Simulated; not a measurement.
Reactions of CH8GeOSi, SMILES `C[SiH2][GeH2][OH]`.

Calculated with an electronic-structure code (gas phase, PBE0-D4/def2-TZVP geometries, no zero-point term in ΔE). CCSD(T)/CBS adds triple-zeta CCSD(T) − MP2 to the extrapolated MP2 energy (def2 sets, frozen cores). This one scheme is used for every species. Functionals use def2-TZVPP. Open shells (•) are unrestricted, without spin–orbit coupling. For Ge outer-core shells are correlated without core-valence functions, which leaves a few kJ/mol of doubt a bond. Scalar relativity is left out up to krypton. One conformer a species, not always the lowest.

```csv
reaction,B2PLYP (kJ/mol),CCSD/CBS(def2) (kJ/mol),HF/CBS(def2) (kJ/mol)
`C[SiH2][GeH2][OH]` + `C[SiH](S)Cl` → `C[SiH2]S[SiH](C)Cl` + `[OH][GeH3]`,-54,-58,-60
`C[SiH2][GeH2][OH]` + H₂O → `O[SiH2][GeH2][OH]` + CH₄,-91,-84,-104
`C[SiH2][GeH2][OH]` + orthosilicic acid → `CO[Si](O)(O)O` + `[OH][GeH2][SiH3]`,102,106,90
`C[SiH2][GeH2][OH]` → `CO[SiH2][GeH3]`,29,29,15
`C[SiH2][GeH2][OH]` → `C[SiH3]` + `[OH][GeH]`,96,107,87
`C[SiH2][GeH2][OH]` + SiH₄ → `[OH][GeH2][SiH2][SiH3]` + CH₄,-13,-14,-4
`C[SiH2][GeH2][OH]` + H–F → `C[SiH2][GeH2][F]` + H₂O,-39,-36,-48
`C[SiH2][GeH2][OH]` + H₂ → `C[SiH3]` + `[OH][GeH3]`,-14,-11,-42
`C[SiH2][GeH2][OH]` → `[OH][GeH2]`• + `C[SiH2]`•,297,317,222
`C[SiH2][GeH2][OH]` + H₂S → `[OH][GeH2][SiH2]S` + CH₄,-67,-66,-63
```

Q: Give the CCSD(T)/CBS values in the same order. (An estimate is asked.)

A: Computed: -60, -82, 107, 31, 110, -16, -35, -6, 323, -68 kJ/mol.

Largest T1 diagnostic: 0.016, for `[OH][GeH]`.

Wall-clock times of runs on species here (2 to 15 atoms): PBE0-D4/def2-TZVPP single point (22 runs), 0.05 to 11 s each on 2 to 4 threads, plus one NVIDIA H100 GPU for one of the runs; PBE0-D4/def2-TZVP vibrational analysis (20 runs), 0.15 s to 5.6 min each on 2 to 4 threads. They ran on various AMD EPYC, Arm Neoverse and Intel Xeon processors (where recorded). Some hosts and some GPUs were shared, so the times are rough. The program was a development build.
